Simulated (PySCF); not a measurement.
A geometry optimisation on `FC(F)(F)Br`.

Method: PBE0-D3(BJ)/def2-SVP geometry optimisation, gas phase (PySCF 2.14.0). Start geometry: GFN2-xTB. The input is one job of a driver script: a line of settings, then coordinates in Å.

Input:
```
{"job": {"xc": "PBE0", "basis": "def2-SVP", "d3": "d3bj", "grid": 1, "maxiter": 30, "shake": 0.01, "kind": "geom"}, "charge": 0, "multiplicity": 1}
F     -0.561530    -0.633340    -1.070470
C     -0.120240     0.000580    -0.006800
F     -0.621190    -0.584860     1.062310
F     -0.483790     1.262970    -0.026490
Br     1.820320    -0.079320     0.003560
```

Output:
```
step   0  E = -2910.59875312  max force = 0.010339
step   1  E = -2910.59914022  max force = 0.003697
step   2  E = -2910.59920332  max force = 0.001086
step   3  E = -2910.59921016  max force = 0.000270
optimisation converged
```

Energies in Eh; «max force» is the largest Cartesian gradient component in Eh/bohr.

Task: Give the first gradient maximum in eV/Å.

Result: With 1 Eh/bohr = 51.422 eV/Å, 0.532 eV/Å.

In short: final energy -2910.59921 Eh after 3 steps; dipole 0.29 D.

Task: Estimate the wall time. Hardware: one thread of an Arm Neoverse V1, shared host with 32 logical CPUs at a one-minute load of 9.3. And the peak memory of the process?

Result: About 11 s, with 0.36 GiB resident at the peak, the Python interpreter and its libraries included.
Labels such as C1 count atoms from 1, the log's own numbers from 0.
